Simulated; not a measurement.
```yaml
crystal:
  periodic: [false, false, false]
  atoms:
    - {symbol: Li, position_ang: [-0.025400, 0.018779, -1.561371]}
    - {symbol: C, position_ang: [-0.910432, 0.785978, 0.169976]}
    - {symbol: C, position_ang: [0.469562, 1.110015, 0.151219]}
    - {symbol: C, position_ang: [1.203909, -0.102382, 0.125417]}
    - {symbol: C, position_ang: [0.277749, -1.175711, 0.126563]}
    - {symbol: C, position_ang: [-1.028961, -0.626668, 0.155333]}
    - {symbol: H, position_ang: [-1.735538, 1.498012, 0.212801]}
    - {symbol: H, position_ang: [0.892447, 2.115065, 0.177103]}
    - {symbol: H, position_ang: [2.290786, -0.193581, 0.127888]}
    - {symbol: H, position_ang: [0.527141, -2.237510, 0.130217]}
    - {symbol: H, position_ang: [-1.961253, -1.191986, 0.184865]}
basis:
  gaussian: {orbitals: 6-31G}
hamiltonian: {xc: {name: wB97X-V}}
scf: {lower_state_search: full}
output: {forces: true}
```

```sh
$ dft run in.yaml --threads 4 --pin off --events-out ev --progress --plain --max-ram 3916MiB
```

Output, abridged:

```
Functional definition: wB97X-V
921 factors; integrals over basis functions are off by at most 2.0e-4 eV
312 factors; integrals over basis functions are off by at most 1.8e-5 eV
mean field evaluation 1: about -5464.7846 eV, gradient 3.5e1 eV
mean field evaluation 2: about -5464.9618 eV, gradient 3.5e1 eV
mean field evaluation 4: about -5468.5472 eV, gradient 1.4e0 eV
mean field evaluation 8: about -5468.5628 eV, gradient 5.2e-3 eV
mean field evaluation 16: about -5468.5628 eV, gradient 7.9e-6 eV
mean field -5468.56277551 eV, -200.9659752749 hartree, gradient 7.9e-6 eV, S^2 0.000000; 0 other end points of the search recorded, 0 dependent functions left out
reference -5468.56277242 eV, -200.9659751616 hartree; 19, 19 occupied and 45, 45 virtual orbitals, 921 factors
Total energy: -5468.56277242 eV, -200.9659751616 hartree
Atom 0 at    -0.025400     0.018779    -1.561371 Å, force    -0.009565     0.007060    -0.585042 eV/Å
Atom 1 at    -0.910432     0.785978     0.169976 Å, force    -0.633464     0.543301     0.102445 eV/Å
Atom 2 at     0.469562     1.110015     0.151219 Å, force     0.328151     0.769364     0.093212 eV/Å
Atom 3 at     1.203909    -0.102382     0.125417 Å, force     0.834297    -0.069300     0.061448 eV/Å
Atom 4 at     0.277749    -1.175711     0.126563 Å, force     0.193460    -0.815616     0.080961 eV/Å
Atom 5 at    -1.028961    -0.626668     0.155333 Å, force    -0.715244    -0.432665     0.084622 eV/Å
Atom 6 at    -1.735538     1.498012     0.212801 Å, force     0.204129    -0.175927     0.027248 eV/Å
Atom 7 at     0.892447     2.115065     0.177103 Å, force    -0.103915    -0.248213     0.031967 eV/Å
Atom 8 at     2.290786    -0.193581     0.127888 Å, force    -0.267269     0.021808     0.035657 eV/Å
Atom 9 at     0.527141    -2.237510     0.130217 Å, force    -0.061003     0.261428     0.038212 eV/Å
Atom 10 at    -1.961253    -1.191986     0.184865 Å, force     0.230423     0.138760     0.029269 eV/Å
Dipole moment:    -0.013215     0.009777    -0.812094 e Å
```

Hardware: 4 threads of Arm Neoverse V2 on a shared host. Wall time 4.4 s.
